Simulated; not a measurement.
Program: an electronic-structure code. Geometries: PBE0-D4/def2-TZVP. ΔE: electronic, gas phase. CCSD(T)/CBS is the MP2 limit (def2-TZVPP, def2-QZVPP) plus CCSD(T) − MP2 in def2-TZVPP, frozen cores. DFT in def2-TZVPP. B3LYP here is the variant with VWN-RPA as its local correlation; programs differ in this. For Br, Se outer-core shells are correlated without core-valence functions, which leaves a few kJ/mol of doubt a bond. Scalar relativity is left out up to krypton. One conformer a species, not always the lowest.

Reaction (redistribution): `[SeH][SiH2][SeH]` + `FC1(Br)C[SiH2]1` → `[SeH][SiH2]Br` + `FC1([SeH])C[SiH2]1`

```json
{"level": "PBE-D4", "ΔE (kJ/mol)": "-41.0", "difference from CCSD(T)/CBS": "6.6"}
{"level": "r2SCAN-D4", "ΔE (kJ/mol)": "-44.1", "difference from CCSD(T)/CBS": "3.5"}
{"level": "PBE0-D4", "ΔE (kJ/mol)": "-43.6", "difference from CCSD(T)/CBS": "4.0"}
{"level": "B3LYP-D4", "ΔE (kJ/mol)": "-44.3", "difference from CCSD(T)/CBS": "3.3"}
{"level": "ωB97X-V", "ΔE (kJ/mol)": "-46.3", "difference from CCSD(T)/CBS": "1.3"}
{"level": "ωB97M-V", "ΔE (kJ/mol)": "-47.1", "difference from CCSD(T)/CBS": "0.5"}
{"level": "B2PLYP", "ΔE (kJ/mol)": "-46.0", "difference from CCSD(T)/CBS": "1.6"}
{"level": "PBE", "ΔE (kJ/mol)": "-40.8", "difference from CCSD(T)/CBS": "6.8"}
{"level": "r2SCAN", "ΔE (kJ/mol)": "-44.0", "difference from CCSD(T)/CBS": "3.6"}
{"level": "PBE0", "ΔE (kJ/mol)": "-43.4", "difference from CCSD(T)/CBS": "4.2"}
{"level": "B3LYP", "ΔE (kJ/mol)": "-43.9", "difference from CCSD(T)/CBS": "3.7"}
{"level": "HF/def2-TZVPP", "ΔE (kJ/mol)": "-49.4", "difference from CCSD(T)/CBS": "-1.8"}
{"level": "MP2/def2-TZVPP", "ΔE (kJ/mol)": "-48.9", "difference from CCSD(T)/CBS": "-1.3"}
{"level": "SCS-MP2/def2-TZVPP", "ΔE (kJ/mol)": "-48.4", "difference from CCSD(T)/CBS": "-0.8"}
{"level": "CCSD/def2-TZVPP", "ΔE (kJ/mol)": "-47.3", "difference from CCSD(T)/CBS": "0.3"}
{"level": "CCSD(T)/def2-TZVPP", "ΔE (kJ/mol)": "-46.4", "difference from CCSD(T)/CBS": "1.2"}
{"level": "HF/def2-QZVPP", "ΔE (kJ/mol)": "-50.1", "difference from CCSD(T)/CBS": "-2.5"}
{"level": "MP2/def2-QZVPP", "ΔE (kJ/mol)": "-49.8", "difference from CCSD(T)/CBS": "-2.2"}
{"level": "SCS-MP2/def2-QZVPP", "ΔE (kJ/mol)": "-49.3", "difference from CCSD(T)/CBS": "-1.7"}
{"level": "HF/CBS(def2)", "ΔE (kJ/mol)": "-50.2", "difference from CCSD(T)/CBS": "-2.6"}
{"level": "MP2/CBS(def2)", "ΔE (kJ/mol)": "-50.1", "difference from CCSD(T)/CBS": "-2.5"}
{"level": "CCSD/CBS(def2)", "ΔE (kJ/mol)": "-48.5", "difference from CCSD(T)/CBS": "-0.9"}
{"level": "CCSD(T)/CBS", "ΔE (kJ/mol)": "-47.6", "difference from CCSD(T)/CBS": "0"}
```

Largest T1 diagnostic among the species: 0.012.

CCSD(T)/CBS has its own doubt, a few kJ/mol and more with outer-core shells, so smaller differences from it don't rank the levels.

Wall times of runs on species here (6 to 10 atoms): PBE-D4/def2-TZVPP single point (4 runs), 1.4 to 3.2 s each; r2SCAN-D4/def2-TZVPP single point (4 runs), 3.1 to 7 s each; wB97X-V/def2-TZVPP single point (4 runs), 5.5 to 11 s each; wB97M-V/def2-TZVPP single point (4 runs), 8 to 17 s each; PBE0-D4/def2-TZVP relaxation (4 runs), 13 to 37 s each; CCSD(T)/def2-TZVPP single point (4 runs), 56 s to 4.7 min each. They ran on 2 to 4 threads of Arm Neoverse V1 or Arm Neoverse V2. The hosts were shared, so the times are rough. The program was a development build.
